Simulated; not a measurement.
`C=C[CH2][AlH][F]` + `[CH3][SnH2][Cl]` → `[CH3][SnH2][AlH][F]` + `C=CCCl`  (formal exchange of groups at the Al–C bond)

Calculated with an electronic-structure code (gas phase, PBE0-D4/def2-TZVP geometries, no zero-point term in ΔE). CBS: MP2 limit from def2 TZ/QZ plus the TZ coupled-cluster correction, frozen cores. Functionals use def2-TZVPP. Elements past krypton have def2 core potentials. For Sn outer-core shells are correlated without core-valence functions, which leaves a few kJ/mol of doubt a bond. Each species was taken in one conformer, which may not be the lowest.

`C=C[CH2][AlH][F]`:

```xyz
11

C    -0.666   -1.245    0.243
C     0.166   -0.634   -0.641
C     0.061    0.764   -1.055
Al    0.393    0.917    0.905
F     1.949    0.805    1.464
H    -1.640   -0.832    0.487
H    -0.435   -2.226    0.635
H     1.108   -1.135   -0.861
H     0.776    1.088   -1.801
H    -0.952    1.120   -1.244
H    -0.760    1.378    1.868
```

`[CH3][SnH2][Cl]`:

Z-matrix (Å, degrees):
```
C
Sn 1 2.127
H 1 1.091 2 110.1
H 1 1.089 2 109.2 3 -120.2
H 1 1.089 2 109.3 3 120.2
Cl 2 2.342 1 105.7 3 179.3
H 2 1.705 1 113.6 3 64.1
H 2 1.705 1 113.7 3 -65.4
```

`[CH3][SnH2][AlH][F]`:

Cartesian coordinates in Å:
```
C 1.505 -0.151 1.018
Sn -0.147 -0.814 -0.190
Al -1.681 1.186 -1.027
F -3.002 0.782 -1.937
H 1.137 0.367 1.904
H 2.097 -1.011 1.330
H 2.138 0.528 0.448
H 0.492 -1.687 -1.520
H -1.058 -1.936 0.732
H -1.482 2.735 -0.759
```

`C=CCCl`:

Cartesian coordinates in Å:
```
C 1.106 -0.511 0.731
C 0.391 -0.214 -0.344
C -0.993 0.315 -0.284
Cl -1.097 1.933 -1.053
H 2.108 -0.914 0.650
H 0.712 -0.362 1.731
H 0.805 -0.358 -1.338
H -1.339 0.426 0.742
H -1.693 -0.316 -0.834
```

| level | ΔE (kcal/mol) | difference from CCSD(T)/CBS |
| --- | --- | --- |
| CAM-B3LYP-D4 | 30.5 | 0.0 |
| B2PLYP | 30.2 | -0.3 |
| PBE-QIDH | 32.4 | 1.9 |
| PBE | 29.7 | -0.8 |
| BLYP | 27.4 | -3.1 |
| r2SCAN | 34.7 | 4.2 |
| PBE0 | 31.0 | 0.5 |
| HF/def2-SVP | 29.7 | -0.8 |
| MP2/def2-SVP | 32.8 | 2.3 |
| CCSD/def2-TZVPP | 29.3 | -1.2 |
| CCSD(T)/CBS | 30.5 | 0 |

Largest T1 diagnostic among the species: 0.013.

From BLYP to BHLYP (50 % exact exchange), in def2-TZVPP and without D4, ΔE moves by +2.8 kcal/mol. Leaving LDA and LC-ωPBE aside and taking each functional with its dispersion term where it has one, the values, not all of them listed here, spread over 6.4 kcal/mol, from BLYP-D4 to B97M-V. LDA lies +2.2 kcal/mol from PBE without D4. The D4 term adds +1.0 kcal/mol with B3LYP and +0.5 kcal/mol with PBE0; it sums over pairs of atoms, weighted by their polarisabilities, and B3LYP, whose exchange is more repulsive, gets the larger term.

CCSD(T)/CBS has its own doubt, a few kJ/mol and more with outer-core shells, so smaller differences from it don't rank the levels.

B3LYP here is the variant with VWN-RPA as its local correlation; programs differ in this.

Wall times of runs on species here (8 to 11 atoms): BLYP-D4/def2-TZVPP single point (4 runs), 0.8 to 1.9 s each; PBE0-D4/def2-TZVPP single point (4 runs), 1.1 to 2.1 s each; CCSD(T)/def2-SVP single point (4 runs), 1.6 to 3.4 s each; B3LYP-D4/def2-TZVPP single point (4 runs), 1.6 to 3.8 s each; PBE0-D4/def2-TZVP relaxation (4 runs), 13 to 15 s each; PBE0-D4/def2-TZVP vibrational analysis (4 runs), 53 to 82 s each. They ran on 2 to 4 threads of various AMD EPYC, Arm Neoverse and Intel Xeon processors (where recorded). Some hosts were shared, and the program was a development build.
